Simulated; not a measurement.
Ca+, 19 electrons, occupied as [Ar] 4s1. Method: non-relativistic Kohn-Sham, BLYP, spin-polarised, spherical densities, point nucleus; open shells are filled with parallel spins first; computed with a radial shooting solver on a logarithmic mesh with Libxc functionals.

Local quantities along the radius. ELF = 1/(1 + alpha^2) is the electron localisation function; alpha = (tau - tau_W)/tau_unif compares the Pauli kinetic energy density with that of the uniform gas (summed over spins); s = |grad rho|/(2 (3 pi^2)^(1/3) rho^(4/3)) is the reduced gradient; r v_xc is r times the local exchange-correlation potential of spin up (hartree bohr).

r (bohr),ELF,alpha,s,r v_xc
0.006414,1.000,0.01506,0.4034,-0.1411
0.007349,1.000,0.01585,0.4083,-0.1545
0.008419,1.000,0.01679,0.4141,-0.1694
0.009569,1.000,0.01787,0.4203,-0.1850
0.01096,1.000,0.01928,0.4279,-0.2031
0.01256,1.000,0.02103,0.4368,-0.2230
0.01428,0.999,0.02309,0.4464,-0.2434
0.01636,0.999,0.02587,0.4584,-0.2667
0.01874,0.999,0.02948,0.4724,-0.2916
0.02147,0.999,0.03424,0.4888,-0.3180
0.0244,0.998,0.04021,0.5068,-0.3438
0.02795,0.998,0.04887,0.5292,-0.3720
0.03203,0.996,0.06109,0.5556,-0.4002
0.03669,0.994,0.07882,0.5864,-0.4278
0.0417,0.989,0.1034,0.6201,-0.4523
0.04778,0.980,0.1431,0.6608,-0.4760
0.05474,0.959,0.2059,0.7060,-0.4962
0.06271,0.914,0.3073,0.7530,-0.5120
0.07127,0.826,0.4597,0.7929,-0.5226
0.08166,0.665,0.7105,0.8179,-0.5298
0.09355,0.468,1.065,0.8040,-0.5342
0.1063,0.326,1.437,0.7350,-0.5380
0.1218,0.259,1.691,0.6014,-0.5461
0.1396,0.275,1.624,0.4472,-0.5698
0.1599,0.373,1.298,0.3348,-0.6219
0.1817,0.522,0.9570,0.2944,-0.6887
0.2082,0.679,0.6871,0.3114,-0.7583
0.2385,0.785,0.5235,0.3690,-0.8138
0.2733,0.838,0.4390,0.4539,-0.8496
0.3106,0.853,0.4146,0.5555,-0.8621
0.3559,0.829,0.4535,0.6886,-0.8500
0.4077,0.726,0.6149,0.8450,-0.8129
0.4634,0.485,1.030,0.9820,-0.7630
0.5309,0.203,1.981,0.9987,-0.7113
0.6082,0.109,2.858,0.7274,-0.6673
0.6968,0.170,2.208,0.3565,-0.6740
0.792,0.426,1.161,0.2266,-0.7962
0.9074,0.734,0.6013,0.2849,-0.9009
1.04,0.855,0.4121,0.4166,-0.9456
1.191,0.879,0.3713,0.5752,-0.9475
1.354,0.859,0.4044,0.7490,-0.9166
1.551,0.785,0.5233,0.9717,-0.8562
1.777,0.605,0.8084,1.238,-0.7821
2.036,0.329,1.427,1.503,-0.7133
2.314,0.167,2.235,1.622,-0.6586
2.651,0.163,2.269,1.471,-0.6259
3.037,0.381,1.274,1.249,-0.6434
3.451,0.768,0.5501,1.279,-0.6344
3.954,0.958,0.2091,1.597,-0.5877
4.53,0.994,0.08084,2.182,-0.5239
5.19,0.999,0.03243,3.118,-0.4532
5.899,1.000,0.01410,4.540,-0.3879
6.758,1.000,0.005902,7.127,-0.3249
7.743,1.000,0.002462,11.94,-0.2690
8.871,1.000,0.001007,21.62,-0.2189
10.08,1.000,0.0004195,41.04,-0.1774

On this mesh the ELF has minima near r = 0.12, 0.61, 2.7 bohr, which separate the shells, and maxima near 0.31 (0.85), 1.2 (0.88).

The calculation behind this took 0.2 s (wall time) on one thread (processor not recorded).
